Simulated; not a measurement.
Calculated with an electronic-structure code (gas phase, PBE0-D4/def2-TZVP geometries, no zero-point term in ΔE). CCSD(T)/CBS is the MP2 limit (def2-TZVPP, def2-QZVPP) plus CCSD(T) − MP2 in def2-TZVPP, frozen cores. DFT in def2-TZVPP. For Ge outer-core shells are correlated without core-valence functions, which leaves a few kJ/mol of doubt a bond. Scalar relativity is left out up to krypton. One conformer a species, not always the lowest.

Consider the redistribution: `[NH2][Al]([F])[Cl]` + `[OH][GeH2][CH2][SiH3]` → `[NH2][Al]([Cl])[CH2][SiH3]` + `[OH][GeH2][F]`.

```json
{"level": "PBE0-D4", "ΔE (kcal/mol)": "19.2"}
{"level": "B2PLYP", "ΔE (kcal/mol)": "20.2"}
{"level": "MP2/def2-TZVPP", "ΔE (kcal/mol)": "21.7"}
{"level": "MP2/def2-QZVPP", "ΔE (kcal/mol)": "22.2"}
{"level": "SCS-MP2/def2-QZVPP", "ΔE (kcal/mol)": "21.5"}
{"level": "HF/CBS(def2)", "ΔE (kcal/mol)": "19.6"}
{"level": "MP2/CBS(def2)", "ΔE (kcal/mol)": "22.5"}
{"level": "CCSD/CBS(def2)", "ΔE (kcal/mol)": "22.2"}
```

Question: What does CCSD(T)/CBS give? (Best estimate.)

Answer: Computed: +22.0 kcal/mol. The listed levels differ from it by -2.8, -1.8, -0.3, 0.2, -0.5, -2.4, 0.5, 0.2 kcal/mol.

Largest T1 diagnostic among the species: 0.012.

In def2-TZVPP, CCSD(T) changes the Hartree–Fock value by +1.4 kcal/mol (the triples alone add −0.3 kcal/mol) and MP2 changes it by +2.0 kcal/mol. From PBE to PBE0 (25 % exact exchange), in def2-TZVPP and without D4, ΔE moves by +0.9 kcal/mol.

CCSD(T)/CBS has its own doubt, a few kJ/mol and more with outer-core shells, so smaller differences from it don't rank the levels.

Wall times of runs on species here (6 to 12 atoms): PBE0-D4/def2-TZVPP single point (4 runs), 1.4 to 4.8 s each on 2 to 4 threads; MP2/def2-QZVPP single point (3 runs), 9 to 36 s each on 2 to 4 threads; PBE0-D4/def2-TZVP relaxation (4 runs), 11 to 37 s each on 2 to 4 threads; PBE0-D4/def2-TZVP vibrational analysis (2 runs), 44 to 56 s each on 2 threads. They ran on various AMD EPYC and Arm Neoverse processors (where recorded). Some hosts were shared, so the times are rough. The program was a development build.
